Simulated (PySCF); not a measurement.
Computed with PBE-D3(BJ)/def2-TZVP // B3LYP-D3(BJ)/def2-SVP in PySCF 2.14.0. All species are isolated molecules in the gas phase. Excitations are Tamm–Dancoff values on a coarser integration grid. The basis has no diffuse functions, so Rydberg states are missing or too high.

Reference species: [In(CH3)3(NH3)] (neutral, multiplicity 1).

```yaml
S1 excitation (TDA): 4.36 eV
dipole_moment: 4.17 D
HOMO: -5.27 eV
S1 oscillator strength: 0.006
```

After one change: the S1 excitation (TDA) decreases by 1.34 eV; the dipole moment drops by 3.05 D; the HOMO decreases by 0.45 eV; the S1 oscillator strength hardly moves.

Q: Which change was made? The new species is one of these.
A. [In(CH3)3(NCH)]
B. [In(CH3)3(CH3CN)]
C. [In(CH3)3(CO)]

A: C, [In(CH3)3(CO)]
